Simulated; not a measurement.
Input for the program: U-CCSD(T)/cc-pV(D+d)Z on AlFH4O (SMILES O.[F][AlH2]), a point of a bond scan (R = 1.067 Å). Files ending in .json are basis or fitting sets from the Basis Set Exchange.

Input:
```yaml
crystal:
  periodic: [false, false, false]
  atoms:
    - {symbol: Al, position_ang: [0.47083495, -0.55047241, -0.03927833]}
    - {symbol: H, position_ang: [0.85840598, -1.32911555, 1.27528377]}
    - {symbol: H, position_ang: [1.49779567, -0.31631005, -1.22497302]}
    - {symbol: F, position_ang: [-1.15616724, -0.63433077, -0.47516949]}
    - {symbol: O, position_ang: [0.23739721, 1.36780961, 0.53771094]}
    - {symbol: H, position_ang: [-0.80031410, 1.58136800, 0.41389394]}
    - {symbol: H, position_ang: [0.73524817, 2.00611335, 0.00999525]}
basis:
  gaussian:
    orbitals: cc-pV_D+d_Z.json
correlation: {method: ccsd_t, electrons: outside_noble_gas}
scf: {omitted_lower_state_checks: [cluster_reference]}
magnetization: {spin_polarized: true, initial_magnetization: 0}
```

**Question.** What total energy does the run end on?

**Answer.** -419.1438 hartree (reference determinant -418.6422, T1 diagnostic 0.011).

**Question.** How many basis functions does it have, and what does it roughly cost on one machine?

**Answer.** 71 functions; very roughly 8 core-seconds.
